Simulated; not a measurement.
Results of a calculation; reference values are marked as such.
The uranium ion U10+, configuration [Hg] 6p2. Code: a radial shooting solver on a logarithmic mesh with Libxc functionals. Model: scalar-relativistic Kohn-Sham, LB94 model potential, spin-polarised, spherical densities, finite nucleus; open shells are filled with parallel spins first (spin-orbit coupling, left out, can overturn this in heavy ions); Fermi nuclear charge, rms radius 5.8571 fm.

Normalised radial functions P(r) = r R(r), r in bohr:

```
   r/bohr * 6p up (the largest magnitude, 0.923, reaches the edge; | marks zero)
 0.001999                             *
 0.003055                             *
 0.004705                             |*
 0.007247                             | *
  0.01116                             |  *
   0.0172                             |    *
  0.02649                             |     *
   0.0408                             |    *
  0.06234                            *|
  0.09603                     *       |
   0.1479                         *   |
   0.2278                             |         *
   0.3509                             |    *
   0.5406             *               |
   0.8327                          *  |
    1.272                             |                          *
     1.96                             |                    *
    3.019                             |  *
     4.65                             *
```

6p up: eigenvalue -152.58 eV, 4 radial nodes at r = 0.0593, 0.169, 0.387, 0.863 bohr, <r> = 1.51 bohr, 90 % of the charge inside 2.11 bohr.

Time and hardware: the run behind this took 0.33 s of wall time on one thread (processor not recorded).
